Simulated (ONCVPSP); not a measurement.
PW91 ONCV dataset for Co (Z = 27), scalar-relativistic all-electron reference.

```json
{"Element": "cobalt", "Generator": "ONCVPSP 4.0.1", "Type": "optimised norm-conserving Vanderbilt (ONCV)", "Functional": "PW91", "Relativity": "scalar-relativistic", "Frozen core": "[Ne]", "Valence charge": "17", "Reference configuration": "3s2 3p6 3d7 4s1.5 (charge +0.5)", "Partial waves": "3s+4s: rc 1.00 bohr, ncon 4, nbas 8, qcut 12 1/bohr, 2 projectors; 3p: rc 1.00 bohr, ncon 5, nbas 9, qcut 12.9 1/bohr, 2 projectors, debl 2.3 Ha; 3d: rc 1.70 bohr, ncon 4, nbas 8, qcut 10.2 1/bohr, 2 projectors, debl 2.5 Ha", "Local potential": "polynomial inside 0.95 bohr (lpopt 3, dvloc0 0 Ha)", "Core correction": "polynomial model core, fcfact 0.3"}
```

In the p channel the program set the typed energies aside and used -2.569, 0.250 Ha.

All-electron outer shells of the reference configuration (PW91, scalar-relativistic, ld1.x):

```csv
shell,level (eV),outermost node (bohr),outermost maximum (bohr)
2p,-774.49,–,0.17
3s,-106.63,0.31,0.66
3p,-69.91,0.28,0.68
3d,-12.48,–,0.66
4s,-9.06,0.96,2.26
```

**Question.** Estimate the cutoffs (Ha) at which the residual kinetic energy of the hardest occupied pseudo-wave falls to 1 and 0.1 mHa per electron.

**Answer.** 54 Ha and 72 Ha.

**Question.** What does a ghost test show?

**Answer.** No bound ghost flagged; no localised positive-energy state flagged.

**Question.** Tests: 3s2 3p6 3d7 4s2; 3s2 3p6 3d7 4s1; 3s2 3p6 3d7 4s0; 3s2 3p6 3d8 4s1. Which has the largest error in its energy relative to the reference configuration, and how large is it?

**Answer.** 3s2 3p6 3d8 4s1, with +31 meV (all-electron minus pseudo) on -4.86 eV.

Timing: the ONCVPSP run behind this took 4.6 s on one thread (processor not recorded).
